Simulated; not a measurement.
Ionisation ladder of berkelium, from Bk XXIII to Bk XLIV. Each ion is in the ground configuration listed by NIST, and IE = E(next ion) - E(this ion). Method: Dirac Kohn-Sham, relativistic LDA (MacDonald-Vosko exchange, VWN5 correlation), spin-unpolarised, spherical densities, finite nucleus; open shells fill j = l - 1/2 first; Fermi nuclear charge, rms radius 5.82 fm (estimated from 0.836 A^(1/3) + 0.57 fm); computed with a radial shooting solver on a logarithmic mesh with Libxc functionals.

species              configuration  E (hartree)  IE, Delta-SCF (eV)  -e(HOMO) (eV)   HOMO  IE, NIST (eV)    kind  error (eV)
Bk XXIII             [Xe] 4f14 5d7  -31932.4305              590.10         574.50  5d5/2            590  theory        +0.1
Bk XXIV              [Xe] 4f14 5d6  -31910.7448              621.56         605.77  5d5/2            621  theory        +0.6
Bk XXV               [Xe] 4f14 5d5  -31887.9027              653.41         637.43  5d5/2            652  theory        +1.4
Bk XXVI              [Xe] 4f14 5d4  -31863.8903              701.83         685.29  5d3/2            700  theory        +1.8
Bk XXVII             [Xe] 4f14 5d3  -31838.0984              735.16         718.44  5d3/2            733  theory        +2.2
Bk XXVIII            [Xe] 4f14 5d2  -31811.0816              768.85         751.95  5d3/2            768  theory        +0.9
Bk XXIX              [Xe] 4f14 5d1  -31782.8268              802.89         785.81  5d3/2            800  theory        +2.9
Bk XXX                   [Xe] 4f14  -31753.3212              954.27         936.36  5p3/2            960  theory        -5.7
Bk XXXI     [Kr] 4d10 4f14 5s2 5p5  -31718.2526              990.25         972.22  5p3/2           1000  theory        -9.8
Bk XXXII    [Kr] 4d10 4f14 5s2 5p4  -31681.8617              1026.4         1008.3  5p3/2           1040  theory       -13.6
Bk XXXIII   [Kr] 4d10 4f14 5s2 5p3  -31644.1405              1062.8         1044.6  5p3/2           1080  theory       -17.2
Bk XXXIV    [Kr] 4d10 4f14 5s2 5p2  -31605.0825              1203.5         1183.4  5p1/2           1200  theory        +3.5
Bk XXXV     [Kr] 4d10 4f14 5s2 5p1  -31560.8554              1243.7         1223.6  5p1/2           1240  theory        +3.7
Bk XXXVI        [Kr] 4d10 4f14 5s2  -31515.1487              1361.0         1340.5  5s1/2           1360  theory        +1.0
Bk XXXVII       [Kr] 4d10 4f14 5s1  -31465.1326              1402.0         1381.5  5s1/2           1410  theory        -8.0
Bk XXXVIII          [Kr] 4d10 4f14  -31413.6118              1663.1         1628.1  4f7/2           1550  theory      +113.1
Bk XXXIX            [Kr] 4d10 4f13  -31352.4944              1733.8         1698.3  4f7/2           1630  theory      +103.8
Bk XL               [Kr] 4d10 4f12  -31288.7771              1805.7         1769.6  4f7/2           1720  theory       +85.7
Bk XLI              [Kr] 4d10 4f11  -31222.4205              1878.5         1841.9  4f7/2           1800  theory       +78.5
Bk XLII             [Kr] 4d10 4f10  -31153.3856              1952.5         1915.3  4f7/2           1890  theory       +62.5
Bk XLIII             [Kr] 4d10 4f9  -31081.6337              2027.4         1989.8  4f7/2           1970  theory       +57.4
Bk XLIV              [Kr] 4d10 4f8  -31007.1265              2103.5         2065.3  4f7/2           2050  theory       +53.5

Reference values: NIST Atomic Spectra Database (exp. = measured, semi-emp. = semi-empirical, theory = theoretical value adopted there). The ionisation energy per charge of the ion left behind rises most, in proportion, at Bk XXXVIII ([Kr] 4d10 4f14), from 37.891 to 43.765 eV. Spin polarisation and multiplet splitting are left out, so open shells lie too high by an amount that depends on their filling.

Beside tabulated values, note that spin-unpolarised runs miss the spin-polarisation part of the exchange energy of open shells.

Timing: 23 timed runs behind this needed 0.1 to 0.15 s of wall time each (median 0.12 s), on one thread (processor not recorded).
